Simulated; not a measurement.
Ho, configuration [Kr] 4d10 4f11 5s1 5p6 6s2 5d1 (not the ground configuration). Calculated with a radial shooting solver on a logarithmic mesh with Libxc functionals: scalar-relativistic Kohn-Sham, PW91, spin-polarised, spherical densities, finite nucleus; open shells are filled with parallel spins first (spin-orbit coupling, left out, can overturn this in heavy ions); Fermi nuclear charge, rms radius 5.2022 fm.

Radial electron density D(r) = 4 pi r^2 rho(r):

| r (bohr) | D(r) (e/bohr) | spin D(r) |
|---|---|---|
| 0.001187 | 6.569 | 0.00303 |
| 0.001382 | 8.343 | 0.00384 |
| 0.001622 | 10.68 | 0.00489 |
| 0.001888 | 13.43 | 0.00612 |
| 0.002198 | 16.79 | 0.00760 |
| 0.002579 | 21.09 | 0.00947 |
| 0.003003 | 25.96 | 0.0116 |
| 0.003496 | 31.67 | 0.0139 |
| 0.004102 | 38.58 | 0.0167 |
| 0.004776 | 45.93 | 0.0195 |
| 0.005604 | 54.32 | 0.0224 |
| 0.006524 | 62.61 | 0.0249 |
| 0.007595 | 70.76 | 0.0267 |
| 0.008913 | 78.57 | 0.0276 |
| 0.01038 | 84.57 | 0.0269 |
| 0.01208 | 88.56 | 0.0244 |
| 0.01418 | 90.09 | 0.0197 |
| 0.0165 | 88.97 | 0.0135 |
| 0.01921 | 85.93 | 0.00690 |
| 0.02255 | 82.09 | 0.00154 |
| 0.02625 | 79.78 | 0.000657 |
| 0.03056 | 80.79 | 0.00645 |
| 0.03586 | 86.79 | 0.0211 |
| 0.04174 | 96.80 | 0.0411 |
| 0.0486 | 108.4 | 0.0612 |
| 0.05703 | 117.9 | 0.0725 |
| 0.06639 | 119.9 | 0.0665 |
| 0.07729 | 113.9 | 0.0464 |
| 0.0907 | 102.2 | 0.0295 |
| 0.1056 | 92.78 | 0.0493 |
| 0.1239 | 91.51 | 0.137 |
| 0.1442 | 98.61 | 0.287 |
| 0.1679 | 106.3 | 0.480 |
| 0.1971 | 104.1 | 0.720 |
| 0.2294 | 88.45 | 1.04 |
| 0.2671 | 66.63 | 1.57 |
| 0.3134 | 50.56 | 2.39 |
| 0.3649 | 48.57 | 3.26 |
| 0.4248 | 54.45 | 3.88 |
| 0.4985 | 57.51 | 4.03 |
| 0.5803 | 51.45 | 3.77 |
| 0.6756 | 39.29 | 3.42 |
| 0.7928 | 26.64 | 3.19 |
| 0.9229 | 18.57 | 3.06 |
| 1.074 | 14.09 | 2.81 |
| 1.261 | 11.09 | 2.31 |
| 1.468 | 8.449 | 1.69 |
| 1.709 | 5.838 | 1.13 |
| 2.005 | 3.589 | 0.714 |
| 2.334 | 2.209 | 0.484 |
| 2.74 | 1.445 | 0.342 |
| 3.189 | 1.082 | 0.244 |
| 3.713 | 0.8304 | 0.159 |
| 4.357 | 0.5753 | 0.0862 |
| 5.072 | 0.3482 | 0.0394 |
| 5.905 | 0.1767 | 0.0142 |
| 6.929 | 0.07213 | 0.00362 |
| 8.067 | 0.02605 | 0.000675 |
| 9.391 | 0.007324 | 0.0000522 |
| 11.02 | 0.001313 | 0.00000152 |
| 12.83 | 0.0001874 | 0.00000321 |

D(r) has 4 maxima, at r = 0.0143, 0.0638, 0.178, 0.487 bohr, and minima at 0.0273, 0.116, 0.345 bohr, inside which lie 1.93, 11.09, 29.50 electrons.

The run behind this took 0.29 s (wall time) on one thread (processor not recorded).
